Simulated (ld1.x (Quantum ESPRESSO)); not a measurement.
## Transferability test, ultrasoft potential for barium (Ba)

```json
{
 "Element": "Ba",
 "Generator": "ld1.x (Quantum ESPRESSO) 7.5",
 "Type": "ultrasoft",
 "Functional": "revPBE",
 "Relativity": "scalar-relativistic",
 "Frozen core": "[Kr] 4d10",
 "Valence charge": "10",
 "Reference configuration": "5s2 5p6 5d0 6s2 6p0",
 "Partial waves": "5s (bound): rcut 2.45, rcutus 3.20 bohr; 6s (bound): rcut 2.45, rcutus 3.20 bohr; 5p (bound): rcut 2.70, rcutus 3.10 bohr; 6p (bound, empty): rcut 2.70, rcutus 3.10 bohr; 5d (bound, empty): rcut 3.85, rcutus 4.50 bohr; 5d channel at 0.25 Ry: rcut 3.85, rcutus 4.50 bohr",
 "Local potential": "all-electron potential smoothed inside 3.60 bohr (lloc = -1)",
 "Core correction": "a·sin(br)/r model core inside 2.80 bohr",
 "Augmentation charge": "PSQ, inside the norm-conserving radii"
}
```

Energies are relative to the spin-unpolarised reference configuration 5s2 5p6 5d0 6s2 6p0; without spin polarisation the order of configurations can differ from experiment. Not all tests gave a result: 1 of 7 tests not solved or not reliable. Left out of the table: 5s2 5p6 5d0 6s0 6p0 (solver errors, printed error -328 eV).

Its overlap operator is not positive definite in a basis up to 400 Ry (lowest eigenvalue s -0.05, d -0.21), so the file is unfit for use: the generalised eigenproblem breaks down once the basis is large enough, and its test numbers describe a broken file.

```
  valence configuration  charge  ΔE all-electron (eV)  error AE − PS (meV)
    5s2 5p6 5d0 6s1 6p0      +1                 5.293                 -1.3
  5s2 5p6 5d0 6s1.5 6p0    +0.5                 2.111                 -0.3
5s2 5p6 5d0.5 6s1.5 6p0       0                 0.634                 -1.1
    5s2 5p5 5d0 6s2 6p0      +1                23.275                 -128
    5s2 5p6 5d0 6s0 6p1      +1                 7.832                  -26
    5s2 5p6 5d0 6s0 6p2       0                 4.029                -4758
```

These tests converged, but a pseudo level misses the all-electron one widely, so the file describes the atom poorly there or has found another state: 5s2 5p6 5d0 6s0 6p2: 5s by 4.3 eV.

The ghost test of this file was not conclusive.

Time and hardware: the run behind this took 1.9 s of wall time on one thread (processor not recorded).
